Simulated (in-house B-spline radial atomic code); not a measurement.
## Solving the quasi-particle equation for 6p of the radium ion Ra²⁺

Configuration [Xe] 4f14 5d10 6s2 6p6, start PBE; correlation leaves out the 7 deepest shells. Computed with an all-electron radial atomic-structure program (B-spline basis): all electrons, scalar-relativistic (spin-free one-electron X2C), finite nucleus, each spin shell either full or empty, empty states to l = 9 with an (l + 1/2)⁻⁴ tail; G0W0 by contour deformation at full frequency.

Spin-orbit coupling, left out, splits p levels strongly here.

Spin-orbit coupling splits this shell strongly; the level is its average.

At the mean-field level ε = -28.73 eV the matrix elements are Σx = -22.553 eV, v_xc = -17.889 eV and Σc(ε) = -1.094 eV, and the slope of the correlation self-energy is dΣc/dω = -0.0717. The quasi-particle energy solves E = ε + Σx − v_xc + Σc(E).

(1) What does the linearised equation give?

(2) How does that compare with the full solution and with static screening?

## Answers

(1) Z = 1/(1 − dΣc/dω) = 1/1.0717 = 0.9331. The first-order shift is Σx − v_xc + Σc(ε) = -22.553 − (-17.889) + (-1.094) = -5.758 eV, so E ≈ ε + Z × shift = -28.73 + 0.9331 × (-5.758) = -34.103 eV.

(2) Solving the equation at full frequency dependence gives E = -34.069 eV, where Σc = -0.675 eV and the weight is 0.919; the linearised value is off by 34 meV. Leaving Z out would give -34.488 eV. Static COHSEX puts -3.272 eV in place of Σc and gives -36.666 eV, 2.60 eV deeper.

Time and hardware: the calculation behind this needed 5.6 s on one thread of Arm Neoverse N1. The host was shared with other jobs.
